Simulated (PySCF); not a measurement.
## Ds⁶⁷⁺ (darmstadtium, charge +67) across methods

[Kr] 4d7, high-spin 4F determinant. Computed with PySCF 2.14 in an even-tempered Gaussian basis (17 s from 11 bohr⁻², ratio 2.5; 11 p from 15 bohr⁻², ratio 2.5; 8 d from 15 bohr⁻², ratio 2.5; 4 f from 67 bohr⁻², ratio 2.7; 3 g from 100 bohr⁻², ratio 2.7), with no relativity, point nucleus. The B2PLYP total includes its PT2 part (frozen core); its orbital energies are those of the SCF part.

```csv
method,E (hartree),mean ε 4p β (eV),mean ε 4d α (eV),mean ε 4d β (eV),Σ⟨r²⟩ (bohr²),⟨S²⟩
B2PLYP,-35463.26,-5135.1,-4865.4,-4852.5,1.481,3.750
PBEsol,-35456.13,-5106.2,-4839.1,-4828.0,1.481,3.750
LDA,-35449.17,-5106.1,-4838.8,-4827.6,1.481,3.750
r2SCAN,-35463.09,-5111.8,-4843.2,-4830.5,1.482,3.750
UHF,-35461.13499,-5159.9,-4887.8,-4872.9,1.482,3.750
PBE,-35462.46,-5106.7,-4839.5,-4828.7,1.480,3.750
```

Task: Estimate the same row for PBE0.

Result: E (hartree) = -35462.80; mean ε 4p β (eV) = -5120.6; mean ε 4d α (eV) = -4852.2; mean ε 4d β (eV) = -4840.3; Σ⟨r²⟩ (bohr²) = 1.481; ⟨S²⟩ = 3.750.

A non-relativistic calculation at this Z misses sizeable relativistic shifts. Spin-orbit coupling is strong in this species (close to jj coupling), so the high-spin LS determinant is a model state, not a physical level.
